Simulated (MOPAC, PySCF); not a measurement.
H₆O₂Si₃, SMILES `O=[SiH]O[SiH2][SiH3]` (O–Si–O–Si torsion 0°, Si–O–Si–Si torsion 0°), neutral singlet in the gas phase. 

Z-matrix (Å, degrees):
```
Si
O 1 1.6874
Si 2 1.6067 1 134.20
O 3 1.5171 2 125.73 1 0.01
H 3 1.4678 4 126.29 2 -179.99
H 1 1.4811 2 106.14 3 -122.60
H 1 1.4812 6 108.56 2 113.76
Si 1 2.3486 6 111.99 7 124.19
H 8 1.4779 1 110.73 6 -178.99
H 8 1.4780 9 111.29 1 123.60
H 8 1.4872 9 108.97 10 120.18
```
Charge 0, multiplicity 1.

All levels are single points at this geometry (B3LYP-D3(BJ)/def2-TZVP); Pople sets use spherical d functions. Orbital energies aren't observables, and empty levels follow the basis.

M06-2X/6-31G* in PySCF gives dipole (D) = 2.83.

Question: Estimate the dipole (D) from each of these levels: PBE-D3(BJ)/def2-TZVP in PySCF; ωB97X-D3(BJ)/def2-TZVP in PySCF; B3LYP/6-31G* in PySCF; B3LYP/LANL2DZ in PySCF; BP86/6-31G* in PySCF; PBE/6-31G* in PySCF; HF/3-21G in PySCF; HF/6-31G* in PySCF; HF/STO-3G in PySCF; AM1 in MOPAC; PM3 in MOPAC; PM6 in MOPAC.

Answer: 
```csv
level,dipole (D)
PBE-D3(BJ)/def2-TZVP in PySCF,2.71
ωB97X-D3(BJ)/def2-TZVP in PySCF,2.99
B3LYP/6-31G* in PySCF,2.69
B3LYP/LANL2DZ in PySCF,2.66
BP86/6-31G* in PySCF,2.55
PBE/6-31G* in PySCF,2.53
HF/3-21G in PySCF,2.65
HF/6-31G* in PySCF,3.18
HF/STO-3G in PySCF,1.72
AM1 in MOPAC,2.48
PM3 in MOPAC,2.32
PM6 in MOPAC,2.90
```
